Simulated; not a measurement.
Problem. Valence configurations of the nobelium ion No+ (all share [Rn]). All-electron calculation, Dirac Kohn-Sham, PBEsol, spin-unpolarised, spherical densities, point nucleus; open shells fill j = l - 1/2 first. Program: a radial shooting solver on a logarithmic mesh with Libxc functionals. Order these by energy: 5f13 6d1 7s1; 5f14 7s1; 5f13 7s2; 5f12 6d2 7s1; 5f11 6d2 7s2; 5f14 7s0.5 7p0.5; 5f13 7s1 7p1; 5f14 7p1; 5f13.5 7s1.5; 5f13.5 7s1 7p0.5.

Solution. From the lowest, in eV above it: 5f14 7s1 0.000; 5f13.5 7s1.5 1.441; 5f14 7s0.5 7p0.5 1.886; 5f13.5 7s1 7p0.5 3.455; 5f14 7p1 3.785; 5f13 7s2 4.005; 5f13 6d1 7s1 6.760; 5f13 7s1 7p1 8.308; 5f12 6d2 7s1 16.777; 5f11 6d2 7s2 28.692. NIST lists [Rn] 5f14 7s1 as the ground configuration; this level of theory agrees among the configurations tried. The energies are those of spherical spin-averaged densities, not of single terms.

Timing: 10 timed runs behind this took 0.23 to 0.28 s of wall time each (median 0.24 s), on one thread (processor not recorded).
